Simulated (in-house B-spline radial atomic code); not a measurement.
**Pa V (Pa4+): [Kr] 4d10 4f14 5s2 (5p1/2)1 (5p3/2)4 5d10 5f2 6s2 6p6 (with a hole in an inner shell)**

Method: Dirac-Hartree-Fock, average of the jj configuration, Fermi nucleus of rms radius 5.69952 fm. Calculated with a radial B-spline atomic code at the basis-set limit.

Z_r = [3n² - l(l+1)]/(2<r>); Z_e = n√(-2ε); the last column is Slater's effective charge. Values are occupation-weighted means over j. An effective charge above Z reflects the relativistic contraction of the inner shells.

```json
{"shell": "1s", "electrons": "2", "ε (eV)": "-113460", "<r> (bohr)": "0.01388", "Z_r": "108.08", "Z_e": "91.32", "Slater": "90.70"}
{"shell": "2s", "electrons": "2", "ε (eV)": "-21329", "<r> (bohr)": "0.05748", "Z_r": "104.39", "Z_e": "79.19", "Slater": "86.85"}
{"shell": "2p", "electrons": "6", "ε (eV)": "-18114", "<r> (bohr)": "0.05337", "Z_r": "93.68", "Z_e": "72.98", "Slater": "86.85"}
{"shell": "3s", "electrons": "2", "ε (eV)": "-5482.4", "<r> (bohr)": "0.1494", "Z_r": "90.33", "Z_e": "60.22", "Slater": "79.75"}
{"shell": "3p", "electrons": "6", "ε (eV)": "-4560.2", "<r> (bohr)": "0.1527", "Z_r": "81.88", "Z_e": "54.92", "Slater": "79.75"}
{"shell": "3d", "electrons": "10", "ε (eV)": "-3607.3", "<r> (bohr)": "0.1403", "Z_r": "74.81", "Z_e": "48.85", "Slater": "69.85"}
{"shell": "4s", "electrons": "2", "ε (eV)": "-1466.6", "<r> (bohr)": "0.3254", "Z_r": "73.75", "Z_e": "41.53", "Slater": "63.25"}
{"shell": "4p", "electrons": "6", "ε (eV)": "-1156", "<r> (bohr)": "0.3474", "Z_r": "66.20", "Z_e": "36.87", "Slater": "63.25"}
{"shell": "4d", "electrons": "10", "ε (eV)": "-796.53", "<r> (bohr)": "0.3628", "Z_r": "57.88", "Z_e": "30.61", "Slater": "51.85"}
{"shell": "4f", "electrons": "14", "ε (eV)": "-430.04", "<r> (bohr)": "0.3613", "Z_r": "49.82", "Z_e": "22.49", "Slater": "40.45"}
{"shell": "5s", "electrons": "2", "ε (eV)": "-368.07", "<r> (bohr)": "0.6838", "Z_r": "54.84", "Z_e": "26.01", "Slater": "33.70"}
{"shell": "5p", "electrons": "5", "ε (eV)": "-263.54", "<r> (bohr)": "0.7716", "Z_r": "47.30", "Z_e": "22.01", "Slater": "33.70"}
{"shell": "5d", "electrons": "10", "ε (eV)": "-147.92", "<r> (bohr)": "0.8977", "Z_r": "38.43", "Z_e": "16.49", "Slater": "20.85"}
{"shell": "6s", "electrons": "2", "ε (eV)": "-92.793", "<r> (bohr)": "1.488", "Z_r": "36.28", "Z_e": "15.67", "Slater": "12.40"}
{"shell": "6p", "electrons": "6", "ε (eV)": "-63.933", "<r> (bohr)": "1.744", "Z_r": "30.39", "Z_e": "13.01", "Slater": "12.40"}
{"shell": "5f", "electrons": "2", "ε (eV)": "-46.336", "<r> (bohr)": "1.322", "Z_r": "23.82", "Z_e": "9.23", "Slater": "13.65"}
```

The least bound orbital is 5f7/2 at -46.17 eV, while the most diffuse is 6p3/2 (<r> = 1.804 bohr against 1.328 bohr): energy order and size order differ. The part-filled 5p shell lies below the filled 6p shell in orbital energy.

For the 1s electron the small component carries 12.4 % of the norm, the zero-frequency Breit interaction raises the level by 491.4 eV, self-energy by 334.9 eV, and vacuum polarisation lowers it by 82.2 eV.

Time and hardware: the calculation behind this needed 1.8 s of wall time on one thread (processor not recorded).
